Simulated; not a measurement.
`Sc1ccc(-c2ccc(-c3ccc(S)o3)o2)o1`, relaxed as a singlet with RKS PBE-D4/def2-SVP, starting from the GFN2-xTB geometry. Force threshold 0.03 eV/Å.

Start:

```xyz
25

S    -0.031    5.159   -3.382
C     0.339    4.041   -2.091
C     1.130    4.179   -0.985
C     1.052    2.946   -0.306
C     0.219    2.141   -1.044
C    -0.220    0.795   -0.842
C    -1.052   -0.005   -1.593
C    -1.131   -1.234   -0.917
C    -0.342   -1.110    0.204
C    -0.047   -2.040    1.248
C     0.740   -1.927    2.369
C     0.659   -3.162    3.045
C    -0.169   -3.943    2.287
S    -0.708   -5.590    2.512
O    -0.605   -3.280    1.198
O     0.213    0.124    0.251
O    -0.219    2.816   -2.143
H    -0.826    4.303   -4.021
H     1.687    5.048   -0.706
H     1.541    2.676    0.606
H    -1.533    0.269   -2.509
H    -1.690   -2.101   -1.203
H     1.300   -1.063    2.659
H     1.140   -3.443    3.958
H    -1.446   -5.601    1.405
```

```tsv
step	energy (eV)	largest force component (eV/Å)	SCF passes
1	-40333.7826	0.914	27
2	-40333.9686	0.461	22
3	-40333.9958	0.125	22
4	-40333.9963	0.041	23
5	-40333.9966	0.011	23
6	-40333.9967	0.003	14
7	-40333.9967	0.003	24
8	-40333.9968	0.029	22
9	-40333.9971	0.054	22
10	-40333.9977	0.090	21
11	-40333.9992	0.113	21
12	-40334.0018	0.119	21
13	-40334.0055	0.130	21
14	-40334.0214	0.361	21
15	-40334.0455	0.189	20
16	-40334.0707	0.125	21
17	-40334.0860	0.073	21
18 (rejected)	-40334.0707	0.457	21
19	-40334.0901	0.017	21
```

Force components are those of the run's own axes.

End:

```xyz
25

S     0.1633    5.0918   -3.5519
C     0.3699    4.0378   -2.1709
C     1.0842    4.2076   -0.9986
C     1.0287    2.9626   -0.3032
C     0.2686    2.1128   -1.0940
C    -0.1732    0.7570   -0.9378
C    -0.9559   -0.0730   -1.7292
C    -1.0354   -1.3189   -1.0474
C    -0.2962   -1.1745    0.1191
C     0.0035   -2.0733    1.1963
C     0.7282   -1.9394    2.3721
C     0.6244   -3.1926    3.0465
C    -0.1434   -4.0137    2.2404
S    -0.5362   -5.7132    2.3736
O    -0.5140   -3.3370    1.1028
O     0.2269    0.0898    0.1898
O    -0.1195    2.7558   -2.2388
H    -1.2050    5.0829   -3.5662
H     1.5784    5.1319   -0.6817
H     1.4706    2.7123    0.6663
H    -1.4086    0.2015   -2.6871
H    -1.5632   -2.2256   -1.3591
H     1.2516   -1.0371    2.7037
H     1.0497   -3.4699    4.0167
H    -1.8972   -5.5757    2.3385
```

By distances, no bond broke or formed. The bond that changes most is S14–H25, from 1.33 to 1.37 Å (atoms count from 1).

The force fell under the threshold at step 5, but the optimiser went on and released 0.093 eV more. No frequencies were taken in this run, so the end may be a saddle point.

Run time 50 s (2 threads of AMD EPYC 7R13 on a shared host and a share (18 GiB) of an NVIDIA H100 80GB HBM3).
